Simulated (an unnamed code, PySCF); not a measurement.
H5AlGeO3 (SMILES [OH][Al]([OH])[O][GeH3]), singlet, geometry from GFN2-xTB (such geometries of metal compounds can be far from the true shape), with bond 7-1 at 1.8 times its length. Base run: CASSCF(2,2)/STO-3G (PySCF).

PySCF was given this input:
```python
from pyscf import gto, scf, mcscf
import numpy

mol = gto.Mole()
mol.atom = '''
    Ge    1.76326776   -0.23111299    0.26278977
    O     0.07612504   -0.01026237    0.00599907
    Al   -1.57381175    0.20591482   -0.23493675
    O    -2.19770607    1.69405838   -0.57717702
    O    -2.62519911   -1.06106139   -0.13765988
    H     2.46391786    0.95803954   -0.33265656
    H     2.13680065   -0.37957400    2.93655668
    H     2.15161441   -1.50845987   -0.42700416
    H    -1.93034670    2.59449650   -0.69975429
    H    -2.64674580   -1.99363890    0.02680700
'''
mol.basis = 'sto-3g'
mol.verbose = 3
mol.build()

mf = scf.RHF(mol)
mf.kernel()
mc = mcscf.CASSCF(mf, 2, 2)
mc.fix_spin_(ss=0.0)
mc.kernel()
occ = numpy.linalg.eigvalsh(mc.fcisolver.make_rdm1(mc.ci, mc.ncas, mc.nelecas))[::-1]
ss = mc.fcisolver.spin_square(mc.ci, mc.ncas, mc.nelecas)[0]
print('natural occupations', occ.round(4), ' <S^2>', round(ss, 4))
```

Programs used: unnamed code, PySCF; a row that names a program was run with it.

The base run was repeated with changes; each row names its change, and settings that it needs were set with it.

| change | ΔE vs base (mEh) | natural occupations | <S^2> of the state |
|---|---|---|---|
| base | 0.000 | 1.59 0.41 | 0.00 |
| start = MP2 natural orbitals | 0.000 | 1.59 0.41 | 0.00 |
| orbitals = fixed (CASCI) | 14.820 | 1.65 0.35 | 0.00 |
| fix_spin_ = off | 0.000 | 1.59 0.41 | 0.00 |
| active space = 10 electrons, 8 orbitals | [?] | [?] | 0.00 |
| active space = 4 electrons, 3 orbitals | -0.276 | 2.00 1.60 0.40 | 0.00 |
| state_average = 2 states | 2.328 | - | - |
| active space = 6 electrons, 7 orbitals | [?] | [?] | 0.00 |
| code = unnamed | 0.012 | - | - |
| conv_tol = 1e-5 | 0.000 | 1.59 0.41 | 0.00 |
| code = unnamed; correction = SC-NEVPT2, all electrons | [?] | - | - |

Some entries are withheld; supply them.


- active space = 10 electrons, 8 orbitals, ΔE vs base (mEh): -35.368
- active space = 10 electrons, 8 orbitals, natural occupations: 2.00 1.99 1.99 1.97 1.60 0.41 0.02 0.01
- active space = 6 electrons, 7 orbitals, ΔE vs base (mEh): -32.966
- active space = 6 electrons, 7 orbitals, natural occupations: 1.99 1.98 1.60 0.40 0.02 0.01 0.00
- code = unnamed; correction = SC-NEVPT2, all electrons, ΔE vs base (mEh): -160.2

Active orbitals are taken around the Fermi level unless the row says otherwise; CASSCF can end in different local minima, and two programs can end on different orbitals. State-averaged rows give the lowest state.
